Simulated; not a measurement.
Problem. Fm III, 98 electrons, occupied as [Rn] 5f11 7p1 (not the ground configuration). All-electron calculation, scalar-relativistic Kohn-Sham, BLYP, spin-polarised, spherical densities, finite nucleus; open shells are filled with parallel spins first (spin-orbit coupling, left out, can overturn this in heavy ions); Fermi nuclear charge, rms radius 5.89 fm (estimated from 0.836 A^(1/3) + 0.57 fm). Program: a radial shooting solver on a logarithmic mesh with Libxc functionals. Some entries of the table are withheld. Estimate them.

| orbital | occ. | eigenvalue (hartree) | <1/r> (bohr^-1) | r(max) (bohr) |
|---|---|---|---|---|
| 1s up | 1 | -5240.214 | 143.7 | 0.006920 |
| 1s down | 1 | -5240.213 | 143.7 | 0.006920 |
| 2s up | 1 | -1013.320 | 33.95 | 0.04225 |
| 2s down | 1 | -1013.320 | 33.95 | 0.04225 |
| 2p up | 3 | -814.8052 | 26.91 | 0.03707 |
| 2p down | 3 | -814.8044 | 26.91 | 0.03707 |
| 3s up | 1 | -263.1040 | 12.40 | 0.1203 |
| 3s down | 1 | -263.0876 | 12.40 | 0.1203 |
| 3p up | 3 | -209.0297 | 10.45 | 0.1253 |
| 3p down | 3 | -209.0121 | 10.46 | 0.1253 |
| 3d up | 5 | -167.9752 | 9.593 | 0.1029 |
| 3d down | 5 | -167.9612 | 9.594 | 0.1029 |
| 4s up | 1 | -70.74893 | 5.436 | 0.2669 |
| 4s down | 1 | -70.73826 | 5.436 | 0.2669 |
| 4p up | 3 | -53.14507 | 4.666 | 0.2895 |
| 4p down | 3 | -53.13621 | 4.666 | 0.2895 |
| 4d up | 5 | -37.50707 | 4.208 | 0.2919 |
| 4d down | 5 | -37.49713 | 4.208 | 0.2919 |
| 4f up | 7 | -21.69309 | 3.869 | 0.2495 |
| 4f down | 7 | -21.67733 | 3.869 | 0.2496 |
| 5s up | 1 | -16.90651 | 2.516 | 0.5431 |
| 5s down | 1 | -16.85750 | 2.520 | 0.5427 |
| 5p up | 3 | -11.26003 | 2.137 | 0.6083 |
| 5p down | 3 | -11.19820 | 2.140 | 0.6078 |
| 5d up | 5 | -5.90452 | 1.796 | 0.6779 |
| 5d down | 5 | -5.83403 | 1.798 | 0.6771 |
| 6s up | 1 | -3.03026 | 1.075 | 1.134 |
| 6s down | 1 | -2.97132 | 1.070 | 1.136 |
| 6p up | 3 | (1) | 0.8328 | (2) |
| 6p down | 3 | (3) | 0.8252 | (4) |
| 5f up | 7 | -1.03374 | 1.252 | 0.8198 |
| 5f down | 4 | -0.96684 | 1.243 | 0.8196 |
| 7p up | 1 | -0.46271 | (5) | 3.635 |

Solution. 
(1) 6p up eigenvalue (hartree): -1.69617
(2) 6p up r(max) (bohr): 1.375
(3) 6p down eigenvalue (hartree): -1.65491
(4) 6p down r(max) (bohr): 1.381
(5) 7p up <1/r> (bohr^-1): 0.3129

Cost: the run behind this took 0.47 s of wall time on one thread (processor not recorded).
